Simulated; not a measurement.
Geometry optimisation, DFT PBE, scalar-relativistic, plane waves, PAW.

The input (input.yaml):

```yaml
crystal:
  lattice:
    - [7.67918, 0.0, 0.0]
    - [0.0, 7.67918, 0.0]
    - [0.0, 0.0, 22.219735]
  atoms:
    - { symbol: H, position: [0.409392, 0.0, 0.045005] }
    - { symbol: H, position: [0.090608, 0.0, 0.045005] }
    - { symbol: H, position: [0.909392, 0.0, 0.045005] }
    - { symbol: H, position: [0.590608, 0.0, 0.045005] }
    - { symbol: H, position: [0.409392, 0.5, 0.045005] }
    - { symbol: H, position: [0.090608, 0.5, 0.045005] }
    - { symbol: H, position: [0.909392, 0.5, 0.045005] }
    - { symbol: H, position: [0.590608, 0.5, 0.045005] }
    - { symbol: Si, position: [0.25, 0.0, 0.0839569] }
    - { symbol: Si, position: [0.75, 0.0, 0.0839569] }
    - { symbol: Si, position: [0.25, 0.5, 0.0839569] }
    - { symbol: Si, position: [0.75, 0.5, 0.0839569] }
    - { symbol: Si, position: [0.25, 0.25, 0.1450512] }
    - { symbol: Si, position: [0.75, 0.25, 0.1450512] }
    - { symbol: Si, position: [0.25, 0.75, 0.1450512] }
    - { symbol: Si, position: [0.75, 0.75, 0.1450512] }
    - { symbol: Si, position: [0.0, 0.25, 0.2061456] }
    - { symbol: Si, position: [0.5, 0.25, 0.2061456] }
    - { symbol: Si, position: [0.0, 0.75, 0.2061456] }
    - { symbol: Si, position: [0.5, 0.75, 0.2061456] }
    - { symbol: Si, position: [0.0, 0.0, 0.2672399] }
    - { symbol: Si, position: [0.5, 0.0, 0.2672399] }
    - { symbol: Si, position: [0.0, 0.5, 0.2672399] }
    - { symbol: Si, position: [0.5, 0.5, 0.2672399] }
    - { symbol: Si, position: [0.25, 0.0969069, 0.3238337] }
    - { symbol: Si, position: [0.75, 0.0969069, 0.3238337] }
    - { symbol: Si, position: [0.25, 0.4030931, 0.3238337] }
    - { symbol: Si, position: [0.75, 0.4030931, 0.3238337] }
    - { symbol: Cl, position: [0.75, -0.0012422, 0.4149345] }
    - { symbol: Cl, position: [0.25, 0.5012422, 0.4149345] }
    - { symbol: Cl, position: [0.75, 0.5012422, 0.4149345] }
    - { symbol: Ti, position: [-0.0106811, 0.5124342, 0.5792029], spin: 1.0 }
    - { symbol: Cl, position: [0.1121828, 0.7488945, 0.5466818] }
    - { symbol: Cl, position: [-0.2766624, 0.5006465, 0.5466818] }
    - { symbol: Cl, position: [0.1325667, 0.2880125, 0.5466818] }
    - { symbol: Cl, position: [-0.0106811, 0.5124342, 0.6768638] }
magnetization:
  spin_polarized: true
basis:
  ecutwfc: 420.0
kpoints:
  mp_grid: { grid: [2, 2, 1] }
hamiltonian:
  xc: pbe
  pseudopotentials: { kind: paw, paw: { folder: soft_1 } }
scf:
  occupations: { method: gaussian, width: 0.02 }
  lower_state_search: "off"
relax:
  f_tol: 0.03
  max_steps: 60
  adjacent_minimum: "off"
  constraints: [{ sites: [0, 1, 2, 3, 4, 5, 6, 7, 8, 9, 10, 11] }]
```

Run as:

```bash
$ dft run input.yaml --threads 4 --pin off --max-ram 10240MiB --backend cpu --events-out ev --progress --plain --runs-dir out
```

Question: Where does it end, and by what steps?

Answer: The forces met the threshold. The force dipped under the threshold on the way, but the program's further checks kept it going. Limits of this set-up: slab without dipole correction, no dispersion correction for a molecule that may bind weakly. After 13 steps the energy has fallen by 0.698 eV; Cl34 moved furthest, 1.08 Å.

| step | energy less start (eV) | largest force component (eV/Å) | accepted |
| --- | --- | --- | --- |
| 0 | 0.0000 | 1.530 | yes |
| 1 | -0.6047 | 0.389 | yes |
| 2 | -0.6680 | 0.072 | yes |
| 3 | -0.6876 | 0.041 | yes |
| 4 | -0.6935 | 0.054 | yes |
| 5 | -0.6965 | 0.077 | yes |
| 6 | -0.6964 | 0.055 | no |
| 7 | -0.6965 | 0.078 | yes |
| 8 | -0.6964 | 0.055 | no |
| 9 | -0.6976 | 0.008 | yes |
| 10 | -0.6979 | 0.010 | yes |
| 11 | -0.6977 | 0.044 | no |
| 12 | -0.6981 | 0.004 | yes |
| 13 | -0.6981 | 0.006 | yes |

```xyz
36
Lattice="7.6792 0.0000 0.0000 0.0000 7.6792 0.0000 0.0000 0.0000 22.2197" Properties=species:S:1:pos:R:3
H 3.144 0.000 1.000
H 0.696 0.000 1.000
H 6.983 0.000 1.000
H 4.535 0.000 1.000
H 3.144 3.840 1.000
H 0.696 3.840 1.000
H 6.983 3.840 1.000
H 4.535 3.840 1.000
Si 1.920 0.000 1.865
Si 5.759 0.000 1.865
Si 1.920 3.840 1.865
Si 5.759 3.840 1.865
Si 1.920 1.918 3.171
Si 5.759 1.920 3.166
Si 1.920 5.759 3.272
Si 5.760 5.761 3.272
Si 0.000 1.917 4.494
Si 3.840 1.916 4.494
Si 0.001 5.758 4.680
Si 3.839 5.758 4.680
Si 0.007 0.075 5.965
Si 3.834 0.074 5.966
Si -0.002 3.758 5.959
Si 3.843 3.757 5.958
Si 1.920 0.730 7.145
Si 5.761 0.701 7.171
Si 1.921 3.137 7.168
Si 5.760 3.130 7.173
Cl 5.764 0.016 9.136
Cl 1.921 3.905 9.105
Cl 5.754 3.820 9.134
Ti -0.216 3.895 13.599
Cl 0.634 5.661 12.641
Cl -2.359 3.800 13.195
Cl 0.758 2.104 12.825
Cl 0.106 4.016 15.761
```

The run took 5.1 min on 4 threads of Arm Neoverse V1, on a shared host, peak memory 3.3 GiB.
